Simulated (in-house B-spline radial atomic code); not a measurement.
Orbital energies and mean radii along the 108-electron series, configuration [Rn] 5f14 6d6 7s2. The effective charge is n√(-2ε), a non-relativistic measure. Computed with a radial B-spline atomic code at the basis-set limit: non-relativistic Hartree-Fock, average of the configuration, point nuclei.

For ions that NIST doesn't list, the configuration is carried over from the isoelectronic series.

This level leaves out relativity, spin-orbit splitting included, which matters for heavy ions.

```json
{"ion": "Hs", "Z": "108", "energy of 6d (Eh)": "-0.50543", "mean radius of 6d (bohr)": "1.9023", "energy of 6s (Eh)": "-2.8968", "mean radius of 6s (bohr)": "1.283", "effective charge of 6d": "6.0325"}
{"ion": "Mt+", "Z": "109", "energy of 6d (Eh)": "-0.91707", "mean radius of 6d (bohr)": "1.7579", "energy of 6s (Eh)": "-3.4491", "mean radius of 6s (bohr)": "1.2471", "effective charge of 6d": "8.1258"}
{"ion": "Ds2+", "Z": "110", "energy of 6d (Eh)": "-1.3937", "mean radius of 6d (bohr)": "1.6459", "energy of 6s (Eh)": "-4.0689", "mean radius of 6s (bohr)": "1.2129", "effective charge of 6d": "10.017"}
{"ion": "Rg3+", "Z": "111", "energy of 6d (Eh)": "-1.9232", "mean radius of 6d (bohr)": "1.5548", "energy of 6s (Eh)": "-4.7427", "mean radius of 6s (bohr)": "1.1804", "effective charge of 6d": "11.767"}
{"ion": "Cn4+", "Z": "112", "energy of 6d (Eh)": "-2.4994", "mean radius of 6d (bohr)": "1.4783", "energy of 6s (Eh)": "-5.4638", "mean radius of 6s (bohr)": "1.1497", "effective charge of 6d": "13.415"}
{"ion": "Fl6+", "Z": "114", "energy of 6d (Eh)": "-3.7783", "mean radius of 6d (bohr)": "1.3545", "energy of 6s (Eh)": "-7.0323", "mean radius of 6s (bohr)": "1.093", "effective charge of 6d": "16.494"}
{"ion": "Mc7+", "Z": "115", "energy of 6d (Eh)": "-4.4766", "mean radius of 6d (bohr)": "1.303", "energy of 6s (Eh)": "-7.8752", "mean radius of 6s (bohr)": "1.0669", "effective charge of 6d": "17.953"}
{"ion": "Lv8+", "Z": "116", "energy of 6d (Eh)": "-5.2122", "mean radius of 6d (bohr)": "1.2567", "energy of 6s (Eh)": "-8.7549", "mean radius of 6s (bohr)": "1.0422", "effective charge of 6d": "19.372"}
{"ion": "Ts9+", "Z": "117", "energy of 6d (Eh)": "-5.9839", "mean radius of 6d (bohr)": "1.2146", "energy of 6s (Eh)": "-9.6703", "mean radius of 6s (bohr)": "1.0187", "effective charge of 6d": "20.757"}
{"ion": "Og10+", "Z": "118", "energy of 6d (Eh)": "-6.7908", "mean radius of 6d (bohr)": "1.1761", "energy of 6s (Eh)": "-10.621", "mean radius of 6s (bohr)": "0.99638", "effective charge of 6d": "22.112"}
```

(1) How does the screening of 6d change?

## Answers

(1) Z less the effective charge goes from 101.97 at Z = 108 to 95.89 at Z = 118.

Run times: 10 timed runs behind this needed 0.11 to 0.2 s of wall time each (median 0.15 s), on one thread (processor not recorded).
